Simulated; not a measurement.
Reactions of `CC1C=C1`.

Calculated with an electronic-structure code (gas phase, PBE0-D4/def2-TZVP geometries, no zero-point term in ΔE). CBS: MP2 limit from def2 TZ/QZ plus the TZ coupled-cluster correction, frozen cores. This one scheme is used for every species, atoms too. DFT in def2-TZVPP. Open shells (•) are unrestricted, without spin–orbit coupling. Spin–orbit coupling would lower the free atoms: a little for C. def2 core potentials past Kr. Bonds to I are less sure, by a few kJ/mol each and by 10 to 20 or more in all where they break to atoms, as the def2 sets lack core-valence functions.

```
                                                        reaction  LDA (SPW92) (kJ/mol)  ωB97M-V (kJ/mol)  B2PLYP (kJ/mol)  HF/CBS(def2) (kJ/mol)  CCSD(T)/CBS(def2) (kJ/mol)
                                           `CC1C=C1` → `CC1=CC1`                   -19               -16              -18                    -18                         -14
                             `CC1C=C1` → `[CH3]`• + `[CH]1C=C1`•                   466               402              383                    271                         403
                        `CC1C=C1` → `C1=CC1` + `[CH2]` (triplet)                   519               445              434                    296                         444
                                           `CC1C=C1` → `C1=CCC1`                   -99               -95              -93                    -98                         -97
                                         `CC1C=C1` → 4 C• + 6 H•                  4691              4104             4058                   3028                        4083
                                 `CC1C=C1` + H₂ → `C1=CC1` + CH₄                   -53               -61              -66                    -79                         -59
                                `CC1C=C1` + HI → `IC1C=C1` + CH₄                   -11               -12              -19                     -9                         -18
`CC1C=C1` + `[AlH2][NH][AlH2]` → `C[N]([AlH2])[AlH2]` + `C1=CC1`                    61                64               65                     69                          66
            `CC1C=C1` + `[BH2][AlH2]` → `C[BH][AlH2]` + `C1=CC1`                   -44               -39              -38                    -31                         -36
```

Largest T1 diagnostic: 0.012, for `[CH]1C=C1`•.

Wall times of runs on species here (2 to 11 atoms): PBE0-D4/def2-TZVPP single point (15 runs), 0.05 to 4.8 s each; B97M-V/def2-TZVPP single point (15 runs), 0.15 to 16 s each; wB97M-V/def2-TZVPP single point (15 runs), 0.15 to 18 s each; PBE0-D4/def2-TZVP relaxation (15 runs), 0.15 to 32 s each; CCSD(T)/def2-TZVPP single point (15 runs), 0.1 s to 8.2 min each; PBE0-D4/def2-TZVP vibrational analysis (15 runs), 0.15 s to 3.5 min each. They ran on 2 to 4 threads of various AMD EPYC, Arm Neoverse and Intel Xeon processors (where recorded). Some hosts were shared, so the times are rough. The program was a development build.
